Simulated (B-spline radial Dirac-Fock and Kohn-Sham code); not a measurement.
Electron momentum distribution of Lr⁶⁹⁺: Compton profiles

System: Lr⁶⁹⁺, [Ar] 3d10 4s2 4p4.

The computed values come from a radial atomic solver: the impulse approximation on Dirac-Fock orbitals of the configuration average with a finite nucleus. pz is in atomic units of momentum; subshell profiles are per electron, for a selection of subshells; open shells are spread over both j values by their weights.

```tsv
pz	J total	J 3p3/2	J 3d5/2	J 4p3/2
0	0.9986	0.0318	0.0212	0.0561
0.6	0.9959	0.0318	0.0212	0.0561
0.8	0.9938	0.0318	0.0212	0.0561
1	0.9911	0.0318	0.0212	0.0561
1.2	0.9878	0.0318	0.0212	0.0561
1.4	0.9839	0.0318	0.0212	0.0560
1.6	0.9794	0.0318	0.0212	0.0559
1.8	0.9744	0.0318	0.0212	0.0558
2	0.9688	0.0317	0.0212	0.0557
2.5	0.9524	0.0317	0.0212	0.0551
3	0.9329	0.0317	0.0212	0.0540
4	0.8854	0.0314	0.0212	0.0505
5	0.8299	0.0310	0.0212	0.0448
7	0.7128	0.0291	0.0211	0.0295
10	0.5697	0.0240	0.0205	0.0113
15	0.4152	0.0126	0.0175	0.00621
20	0.2866	0.00489	0.0125	0.00435
30	0.1333	0.00153	0.00446	0.000644
40	0.07017	0.00142	0.00132	0.000479
60	0.02494	0.000564	0.000124	0.000224
100	0.006454	5.44e-05	2.90e-06	2.17e-05
```

J(0) = 0.9986. The 4s1/2 subshell gives the largest part, 16 %.

Mean momentum ⟨p⟩ by subshell (a.u.): 1s1/2 142, 2s1/2 50.1, 2p1/2 64.3, 2p3/2 47.4, 3s1/2 24.7, 3p1/2 29.2, 3p3/2 24.3, 3d3/2 29.0, 3d5/2 27.7, 4s1/2 15.2, 4p1/2 17.0, 4p3/2 15.2.
